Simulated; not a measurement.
Br2+, 33 electrons, occupied as [Ar] 3d9.75 4s2 4p3 5p0.25 (fractional occupations, a model configuration). All-electron calculation, Dirac Kohn-Sham, HCTH/407, spin-unpolarised, spherical densities, finite nucleus; open shells fill j = l - 1/2 first; Fermi nuclear charge, rms radius 4.1629 fm. Program: a radial shooting solver on a logarithmic mesh with Libxc functionals.

X-ray form factor f0, the Fourier transform of the density (f0(0) = 33):

sin(theta)/lambda (1/angstrom)  f0 (electrons)
0.05                                    32.478
0.1                                     31.158
0.15                                    29.432
0.2                                     27.549
0.25                                    25.675
0.3                                     23.916
0.4                                     20.850
0.5                                     18.242
0.6                                     15.917
0.8                                     12.029
1                                        9.309
1.25                                     7.312
1.5                                      6.228
2                                        4.929

The calculation behind this needed 0.23 s of wall time on one thread of Arm Neoverse N1. The host was shared with other jobs.
